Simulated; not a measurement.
Polarisability of neutral actinium, [Rn] 6d1 7s2, at imaginary frequency. Calculated with a radial shooting solver on a logarithmic mesh with Libxc functionals: scalar-relativistic Kohn-Sham, LDA (Slater exchange, VWN5 correlation), spin-polarised, spherical densities, finite nucleus; open shells are filled with parallel spins first (spin-orbit coupling, left out, can overturn this in heavy ions); Fermi nuclear charge, rms radius 5.6697 fm. Response by self-consistent Sternheimer equations with the Hartree and adiabatic LDA kernel, the relativistic mass of each level held fixed and spin-orbit coupling left out.

w (hartree)  alpha1(iw) (bohr^3)
0.00266                    183.2
0.0143                     179.7
0.0360                     164.8
0.0697                     135.7
0.118                      98.28
0.186                      64.11
0.280                      39.89
0.413                      24.76
0.605                      15.45
0.892                      9.467
1.35                       5.489
2.12                       2.924
3.59                       1.373
6.94                      0.5007
17.5                      0.1128

Static values: alpha1 = 183.3 bohr^3 (27.16 angstrom^3; uncoupled 373.9). C6 = 3361, triple-dipole C9 = 426900 atomic units. One-pole (London) frequency 4 C6 / (3 alpha1^2) = 0.133 hartree, against 0.093 for minus the highest occupied eigenvalue. Recommended static value: 203 bohr^3 (Schwerdtfeger and Nagle, 2023 table).

Cost: the calculation behind this needed 2.5 s on one thread (processor not recorded).
